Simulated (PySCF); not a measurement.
Al₂Br₂H₄O₄, neutral, multiplicity 1. Atoms are numbered in the order given.

```xyz
12

Al     0.0075    -1.6929     0.0206
Al    -0.0075     1.6929     0.0206
Br     1.7633    -0.0011    -0.0275
O      0.0704    -2.4155     1.5519
H     -0.1063    -3.3457     1.6999
O     -0.0356    -2.6313    -1.3907
H     -0.2073    -2.3658    -2.2932
Br    -1.7633     0.0011    -0.0275
O     -0.0704     2.4155     1.5519
H      0.1063     3.3457     1.6999
O      0.0356     2.6313    -1.3907
H      0.2073     2.3658    -2.2932
```
Charge 0, spin multiplicity 1.

The structure is a stationary point at PBE0-D3(BJ)/def2-SVP. The isomer is the one that the SMILES or the coordinates give; other isomers of the formula were not compared. The values are those of a single conformer.

These are B3LYP/def2-SVP in PySCF values and carry that method's errors.

ESP charges are fitted to the potential on shells at 1.4 to 2.0 van der Waals radii. Atomic charges (e):

| atom | ESP fit | Löwdin | Mulliken |
|---|---|---|---|
| Al1 | 0.76 | 0.22 | 0.80 |
| Al2 | 0.76 | 0.22 | 0.80 |
| Br3 | -0.12 | 0.07 | -0.31 |
| O4 | -0.75 | -0.23 | -0.43 |
| H5 | 0.44 | 0.09 | 0.19 |
| O6 | -0.68 | -0.23 | -0.44 |
| H7 | 0.35 | 0.08 | 0.19 |
| Br8 | -0.12 | 0.07 | -0.31 |
| O9 | -0.75 | -0.23 | -0.43 |
| H10 | 0.44 | 0.09 | 0.19 |
| O11 | -0.68 | -0.23 | -0.44 |
| H12 | 0.35 | 0.08 | 0.19 |
